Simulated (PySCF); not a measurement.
H₅FGeN₂, singlet, geometry from GFN2-xTB.

PySCF was given this input:
```python
from pyscf import gto, scf, dft, solvent

mol = gto.Mole()
mol.atom = '''
    Ge   -0.06706285    0.17591939   -0.20857873
    N     1.35504180   -0.77133188   -0.75675197
    N    -1.32695348   -0.99268305    0.32196816
    F     0.25491784    1.05481737    1.28580864
    H    -0.35604662    1.29448706   -1.16646209
    H     1.59699965   -1.56969233   -0.18665829
    H     2.19720093   -0.26559720   -0.98786913
    H    -2.08975160   -0.61369503    0.86425237
    H    -1.69326978   -1.62017508   -0.37753440
'''
mol.basis = '6-31g'
mol.verbose = 3
mol.build()

mf = dft.RKS(mol)
mf.xc = 'pbe'
mf = mf.ddCOSMO()
mf.with_solvent.eps = 46.826
mf.kernel()
```

Q: Give the HOMO-LUMO gap at the level PySCF with PBE/6-31G, ddCOSMO(dimethylsulfoxide).

A: 6.06 eV

Q: What Mulliken (on the basis functions themselves) charges in atom order does PBE/6-31G, ddCOSMO(dimethylsulfoxide) give?

A: Ge1 0.90, N2 -0.88, N3 -0.89, F4 -0.44, H5 -0.05, H6 0.34, H7 0.34, H8 0.34, H9 0.34

Q: What nuclear repulsion energy does PBE/6-31G, ddCOSMO(dimethylsulfoxide) give?

A: 321.1003 Eh

Q: What dipole moment does PBE/6-31G, ddCOSMO(dimethylsulfoxide) give?

A: 2.61 D
